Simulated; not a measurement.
Start from `C=C1C[SiH]1CF` and change one atom or group to get `B[SiH]1CC1=C`.

PBE0-D4/def2-TZVP geometries, multiplicity 1. Each molecule was computed in one conformer, which needn't be the lowest.

```
                               property  `C=C1C[SiH]1CF`
    LUMO energy (B3LYP/def2-TZVPP) / eV            -0.86
    HOMO–LUMO gap (PBE/def2-TZVPP) / eV             4.55
      LUMO energy (PBE/def2-TZVPP) / eV            -1.64
HOMO–LUMO gap (ωB97M-V/def2-TZVPP) / eV            10.93
   HOMO–LUMO gap (PBE0/def2-TZVPP) / eV             6.69
     HOMO energy (PBE0/def2-TZVPP) / eV            -7.36
```

Task: Give the same properties after the change, and the shifts. (An estimate is asked.)

Result: The calculation gave: 
```json
{"property": "LUMO energy (B3LYP/def2-TZVPP) / eV", "`B[SiH]1CC1=C`": "-2.60", "shift": "-1.74"}
{"property": "HOMO–LUMO gap (PBE/def2-TZVPP) / eV", "`B[SiH]1CC1=C`": "2.85", "shift": "-1.70"}
{"property": "LUMO energy (PBE/def2-TZVPP) / eV", "`B[SiH]1CC1=C`": "-3.28", "shift": "-1.64"}
{"property": "HOMO–LUMO gap (ωB97M-V/def2-TZVPP) / eV", "`B[SiH]1CC1=C`": "8.59", "shift": "-2.34"}
{"property": "HOMO–LUMO gap (PBE0/def2-TZVPP) / eV", "`B[SiH]1CC1=C`": "4.67", "shift": "-2.02"}
{"property": "HOMO energy (PBE0/def2-TZVPP) / eV", "`B[SiH]1CC1=C`": "-7.09", "shift": "0.27"}
```

With PBE0 the HOMO rises by 0.27 eV and the LUMO falls by 1.75 eV, so the gap narrows by about 2.02 eV. PBE moves the HOMO by 0.06 eV and ωB97M-V by 0.42 eV.

B3LYP here is the variant with VWN-RPA as its local correlation; programs differ in this.

Positive LUMOs are unbound, so they and the gaps depend on the basis.

Wall-clock times of runs on species here (12 to 13 atoms): PBE0-D4/def2-TZVPP single point (2 runs), 2.4 to 3.5 s each; wB97M-V/def2-TZVPP single point (2 runs), 9 to 15 s each; PBE0-D4/def2-TZVP relaxation (2 runs), 25 to 31 s each. They ran on 4 threads of Arm Neoverse V2. The hosts were shared, so the times are rough. The program was a development build.
